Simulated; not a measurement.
Spin polarisation of the 5f9 shell in Bk2+. Start: [Rn] 5f(up 4.5, down 4.5); electrons of 5f are moved from spin down to spin up, other shells keep equal spins. All-electron calculation, non-relativistic Kohn-Sham, PBE, spin-polarised, spherical densities, point nucleus. Program: a radial shooting solver on a logarithmic mesh with Libxc functionals.

| moment (Bohr magnetons) | E - E(0) (eV) | e(5f up) (eV) | e(5f down) (eV) | 6p down minus up (eV) | 6s down minus up (eV) | 5d down minus up (eV) |
|---|---|---|---|---|---|---|
| 0 | 0.000 | -23.773 | -23.773 | 0.000 | 0.000 | 0.000 |
| 1 | -0.150 | -24.065 | -23.464 | 0.301 | 0.386 | 0.630 |
| 2 | -0.601 | -24.339 | -23.137 | 0.602 | 0.773 | 1.260 |
| 3 | -1.352 | -24.596 | -22.792 | 0.904 | 1.162 | 1.891 |
| 4 | -2.404 | -24.835 | -22.428 | 1.208 | 1.553 | 2.523 |
| 5 | -3.759 | -25.057 | -22.044 | 1.514 | 1.946 | 3.156 |

At moment 5 the spin-polarisation energy is -3.759 eV and the 5f exchange splitting 3.013 eV, that is 0.603 eV per Bohr magneton; E = -I m^2/4 would give I = 0.601 eV.

Run times: 6 timed runs behind this took 0.35 to 0.37 s of wall time each (median 0.35 s), on one thread (processor not recorded).
